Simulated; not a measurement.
A set of 12 reactions (redistribution), with CCSD(T)/CBS values in kJ/mol:

```
                                                                                       reaction     ΔE
`Cl[SiH]1[CH2][GeH2]1` + `O[SiH2]N[SiH](O)F` → `[CH2]1[SiH2][GeH2]1` + `O[Si@H](F)N[Si@H](O)Cl`  -28.8
                                 `[CH3][GeH2][Se]C` + `NB(O)Cl` → `C[Se][GeH2][OH]` + `CB(N)Cl`   67.1
                          `OB/C=[N]/[GeH3]` + `CB(F)[SiH3]` → `OBB(F)[SiH3]` + `C/C=[N]\[GeH3]`   80.3
                        `O[SiH](O)S[SiH](O)F` + `CC[SiH3]` → `CC[SiH](O)F` + `O[SiH](O)S[SiH3]`    8.8
                `F[SiH2]OC[SiH3]` + `[AlH2][S][AlH2]` → `F[SiH2][S][AlH2]` + `[AlH2][O]C[SiH3]`   28.4
                          `N#C[SiH2]C#N` + `C[Si](C)(Cl)Cl` → `N#C[SiH2]Cl` + `C[Si](C)(Cl)C#N`   -0.7
                            `CO[Si](F)(S)Cl` + `NC1[SiH2]S1` → `CO[Si](N)(F)Cl` + `SC1[SiH2]S1`  -32.1
  `O[SiH](O)S[SiH](O)F` + `CN([SiH2]F)[SiH2]Cl` → `CN([SiH2]F)[SiH](O)O` + `O[SiH](F)S[SiH2]Cl`    7.3
                              `BN[SiH2]O` + `[SiH3]S[SiH2]Cl` → `O[SiH2]S[SiH2]Cl` + `BN[SiH3]`    6.9
  `C[B]([GeH3])[AlH][F]` + `[F][AlH][O][SiH3]` → `C[B]([AlH2])[GeH3]` + `[F][Al]([F])[O][SiH3]`   17.7
          `[AlH2][NH][SiH2][GeH3]` + `FC[SiH](F)Cl` → `FC[SiH2][NH][AlH2]` + `F[SiH](Cl)[GeH3]`  -18.0
                            `O[Si]1(Cl)CO1` + `C[Si](O)(O)F` → `O[Si]1(O)CO1` + `C[Si](O)(F)Cl`   -4.2
```

Calculated with an electronic-structure code (gas phase, PBE0-D4/def2-TZVP geometries, no zero-point term in ΔE). CCSD(T)/CBS adds triple-zeta CCSD(T) − MP2 to the extrapolated MP2 energy (def2 sets, frozen cores). This one scheme is used for every species. Double bonds are as drawn, so ΔE can hold a change between cis and trans. DFT in def2-TZVPP. B3LYP here is the variant with VWN-RPA as its local correlation; programs differ in this. For Ge, Se outer-core shells are correlated without core-valence functions, which leaves a few kJ/mol of doubt a bond. Scalar relativity is left out up to krypton. One conformer a species, not always the lowest. Close contacts that the SMILES don't draw, and that count in the energies: Al···F 2.01 Å in `FC[SiH2][NH][AlH2]`.

Q: Give the mean, mean absolute and largest difference (level minus CCSD(T)/CBS, kJ/mol) for: PBE-D4, B3LYP-D4, ωB97X-V, ωB97M-V, B2PLYP, PBE, PBE0, B3LYP, MP2/def2-TZVPP, SCS-MP2/def2-TZVPP, CCSD/def2-TZVPP, HF/CBS(def2), MP2/CBS(def2), CCSD/CBS(def2). (Estimate.)

A: the program gave:
| level | mean | mean absolute | largest |
| --- | --- | --- | --- |
| PBE-D4 | 1.2 | 5.0 | 18.9 |
| B3LYP-D4 | 0.5 | 2.6 | 7.3 |
| ωB97X-V | -0.6 | 1.7 | -3.7 |
| ωB97M-V | 0.0 | 1.6 | 3.9 |
| B2PLYP | 0.9 | 2.0 | 5.6 |
| PBE | 1.8 | 5.0 | 18.6 |
| PBE0 | 1.0 | 2.4 | 10.4 |
| B3LYP | 1.4 | 3.0 | 9.3 |
| MP2/def2-TZVPP | 0.6 | 1.2 | 4.4 |
| SCS-MP2/def2-TZVPP | 0.1 | 1.4 | 3.9 |
| CCSD/def2-TZVPP | 0.0 | 1.4 | 3.8 |
| HF/CBS(def2) | -0.5 | 4.9 | 11.1 |
| MP2/CBS(def2) | 0.3 | 1.3 | 3.6 |
| CCSD/CBS(def2) | -0.3 | 1.2 | -3.5 |

The largest T1 diagnostic in the set is 0.015, for `OBB(F)[SiH3]` (customary mark 0.02).

CCSD(T)/CBS is a level of theory with its own doubt, and the functionals carry their triple-zeta basis error, so these figures describe this set and don't rank the functionals.

Wall-clock times of runs on species here (6 to 15 atoms): PBE-D4/def2-TZVPP single point (47 runs), 1.1 to 15 s each on 2 to 4 threads, plus one NVIDIA H100 GPU for 7 of the runs; B3LYP-D4/def2-TZVPP single point (47 runs), 1.3 to 17 s each on 2 to 4 threads, plus one NVIDIA H100 GPU for 7 of the runs; wB97X-V/def2-TZVPP single point (47 runs), 2.4 to 19 s each on 2 to 4 threads, plus one NVIDIA H100 GPU for 7 of the runs; wB97M-V/def2-TZVPP single point (47 runs), 2.7 to 26 s each on 2 to 4 threads, plus one NVIDIA H100 GPU for 7 of the runs; PBE0-D4/def2-TZVP relaxation (47 runs), 9 s to 3.8 min each on 2 to 4 threads, plus one NVIDIA H100 GPU for 9 of the runs; PBE0-D4/def2-TZVP vibrational analysis (29 runs), 32 s to 7.1 min each on 2 to 4 threads, plus one NVIDIA H100 GPU for one of the runs. They ran on various AMD EPYC, Arm Neoverse and Intel Xeon processors (where recorded). Some hosts and some GPUs were shared with other jobs. The program was a development build.
